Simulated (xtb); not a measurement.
The xtb input:
```
$ xtb mol.xyz --gfn 1 --chrg 1 --uhf 3 --json

# file mol.xyz
5

I     -0.64226172     2.80508033    -0.74452314
Ge    -0.26333692     0.04304399    -0.11471791
I     -1.70071416    -2.42210698    -0.27615139
I      0.47122681     0.12487011     2.45849719
I      2.03074494    -0.53383228    -1.36855901
```

What does this run give for the total energy, partial charges in atom order?


The total energy is -17.066644 Ha and the partial charges in atom order is I1 0.13, Ge2 0.46, I3 0.13, I4 0.13, I5 0.13 (Mulliken). With three unpaired electrons this is a quartet, an excited state of GeI4+, whose ground state is a doublet. The geometry is held as given, not relaxed for this state.
